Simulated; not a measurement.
Basis-set series for C₂H₅AlAsN. Charge 0, multiplicity 1. The bonds changed during the relaxation, so this is another structure than the one it started from. The geometry is a stationary point of PBE0-D4/def2-TZVP.

```xyz
10

N    -0.133    1.990   -1.224
C     0.453    1.158   -0.626
C     0.602   -0.097   -0.040
Al   -1.275    0.122   -1.069
As    0.511   -0.170    1.924
H     1.325   -0.745   -0.528
H    -2.459    0.367   -0.061
H    -1.268   -0.571   -2.482
H     2.004   -0.388    2.151
H     0.240   -1.668    1.955
```

```
functional       basis  functions  energy (Eh)  HOMO (eV)  LUMO (eV)
   PBE0-D4    def2-SVP        117  -2611.24190      -7.92      -0.61
   PBE0-D4  def2-QZVPP        480  -2611.81571      -7.99      -0.84
   ωB97M-V    def2-SVP        117  -2611.58214     -10.02       1.40
   ωB97M-V  def2-QZVPP        480  -2612.15866     -10.06       0.70
```

Give the rows for def2-TZVPP. (An estimate is asked.)

The program gave:
```json
{"functional": "PBE0-D4", "basis": "def2-TZVPP", "functions": "253", "energy (Eh)": "-2611.75266", "HOMO (eV)": "-7.96", "LUMO (eV)": "-0.76"}
{"functional": "ωB97M-V", "basis": "def2-TZVPP", "functions": "253", "energy (Eh)": "-2612.09757", "HOMO (eV)": "-10.06", "LUMO (eV)": "1.04"}
```

Positive LUMOs are unbound and depend on the basis. Scalar relativity is left out up to krypton.

Wall-clock times of runs on this molecule (10 atoms): PBE0-D4/def2-SVP single point, 1.6 s; wB97M-V/def2-SVP single point, 7 s; PBE0-D4/def2-QZVPP single point, 13 s; wB97M-V/def2-TZVPP single point, 16 s; wB97M-V/def2-QZVPP single point, 28 s; PBE0-D4/def2-TZVP vibrational analysis, 3.4 min. They ran on 4 threads of Arm Neoverse V1. The hosts were shared with other jobs. The program was a development build.
